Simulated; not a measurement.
C₂F₂N (SMILES N#C[C](F)F), doublet (typed; the unrestricted solution is spin-contaminated), at a GFN2-xTB geometry.

The program was given this input:
Input:
```yaml
crystal:
  periodic: [false, false, false]
  atoms:
    - {symbol: C, position_ang: [0.00264829, -0.06828774, -0.33519194]}
    - {symbol: C, position_ang: [-0.00792577, 0.20437077, 1.00315867]}
    - {symbol: F, position_ang: [1.10369101, -0.18963354, -1.05085347]}
    - {symbol: F, position_ang: [-1.08703009, -0.23997814, -1.05790539]}
    - {symbol: N, position_ang: [-0.01689762, 0.43571527, 2.13871848]}
basis:
  gaussian:
    orbitals: 6-31G__.json
magnetization: {spin_polarized: true, initial_magnetization: 1}
correlation: {method: mp2}
```
The basis file holds 6-31G** in the JSON format of the Basis Set Exchange.

Problem. What does this run give for the number of basis functions, MP2 correlation energy, SCF-reference <S^2>, total energy?

Solution. 
The number of basis functions comes out as 75, the MP2 correlation energy is -0.7009 Eh and the SCF-reference <S^2> is 0.961. The total energy is -329.6849 Eh.
